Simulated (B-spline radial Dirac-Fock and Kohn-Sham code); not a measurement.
# X-ray lines that fill the 3d5/2 vacancy in Md

System: the Md atom, configuration [Rn] 5f13 7s2.

Input file task.json (cfg lists n, l and occupation; rrms is the nuclear radius in fm):

```json
{"items": [{
  "Z": 101,
  "q": 0,
  "cfg": [[1, 0, 2], [2, 0, 2], [2, 1, 6], [3, 0, 2], [3, 1, 6], [3, 2, 10], [4, 0, 2], [4, 1, 6], [4, 2, 10], [4, 3, 14], [5, 0, 2], [5, 1, 6], [5, 2, 10], [5, 3, 13], [6, 0, 2], [6, 1, 6], [7, 0, 2]],
  "A": 258,
  "rrms": 5.8921,
  "do": ["binding", "quiet", "decay"],
  "holes": ["K", "L1", "L2", "L3", "M1", "M2", "M3", "M4", "M5", "N1", "N2", "N3", "N4", "N5", "N6", "N7"]
}]}
```

Run with: `python xray_run.py task.json out`

Method: independent-particle rates on relativistic LDA orbitals of the hole state (multipoles up to L = 3, Coulomb Auger matrix elements, transition energies from Dirac-Fock). Computed with a radial atomic solver.

```
 line  multipole  energy (eV)  width (meV)  share (%)
  Mζ1         E1       3190.2         7.70       2.47
  Mα2         E1            –         13.3       4.27
  Mα1         E1            –          261       83.6
M5-O3         E1       4331.2         1.91      0.613
M5-P3         E1       4596.5        0.271     0.0869
M5-O6         E1       4612.9         1.37      0.438
M5-O7         E1       4615.3         26.3       8.44
```

The listed lines hold 100.0 % of the radiative rate. A dash stands for an energy that rests on an unreliable hole state. The radiative width is 0.312 eV in the length form and 0.313 eV in the velocity form; the two differ because the transition energies are not eigenvalue differences of the potential that gave the orbitals.
